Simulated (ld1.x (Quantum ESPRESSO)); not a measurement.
Building the RRKJ potential for holmium (PBE, scalar-relativistic).

```
Element                 : Ho
Generator               : ld1.x (Quantum ESPRESSO) 7.5
Type                    : norm-conserving RRKJ (Kleinman–Bylander form)
Functional              : PBE
Relativity              : scalar-relativistic
Frozen core             : [Kr] 4d10 5s2
Valence charge          : 19
Reference configuration : 4f10 5p6 5d0 6s0 6p0 (charge +3)
Partial waves           : 5p (bound): rc 2.55 bohr; 5d (bound, empty): rc 2.10 bohr; 4f (bound): rc 1.20 bohr; 6s (bound, empty): rc 2.20 bohr
Local potential         : the s channel
Core correction         : a·sin(br)/r model core inside 0.65 bohr
```

All-electron outer shells of the reference configuration (PBE, scalar-relativistic, ld1.x):

```csv
shell,level (eV),outermost node (bohr),outermost maximum (bohr)
4d,-192.10,0.25,0.52
5s,-80.13,0.61,1.13
5p,-54.50,0.66,1.28
4f,-35.09,–,0.52
5d,-24.93,0.74,1.73
6s,-23.39,1.48,2.77
6p,-17.59,1.73,3.26
```

(1) Estimate the cutoffs (Ry, on a coarse ladder) from which the occupation-weighted sum of valence levels, in a spherical-Bessel basis at the reference potential, stays within 10 and 1 mRy of its value at 400 Ry.

(2) What does a ghost test show?

(3) Which valence shell sets the plane-wave cutoff?

## Answers

(1) 230 Ry and 300 Ry.

(2) No extra level below or beside the all-electron valence levels (p, d, f, s tested). The logarithmic derivative shows an extra or strongly shifted pseudo pole above the reference energy (s near -0.82 Ry).

(3) 4f: its level needs 230 Ry to come within 1 mRy, against 18 Ry for 5p.

Its largest configuration-test error is -1174 meV (4f11 5p6 5d0 6s0 6p0), which is poor. 5 of 7 tests not solved or not reliable. Not counted: 4f11 5p6 5d0 6s1 6p0 (pseudo-atom not self-consistent, printed error -3623 eV); 4f10 5p6 5d1 6s2 6p0 (pseudo-atom not self-consistent, printed error -3553 eV); 4f11 5p6 5d0 6s2 6p0 (pseudo-atom not self-consistent, printed error -3553 eV); 2 more.

Cost: the run behind this needed 9.5 s (wall time) on one thread (processor not recorded).
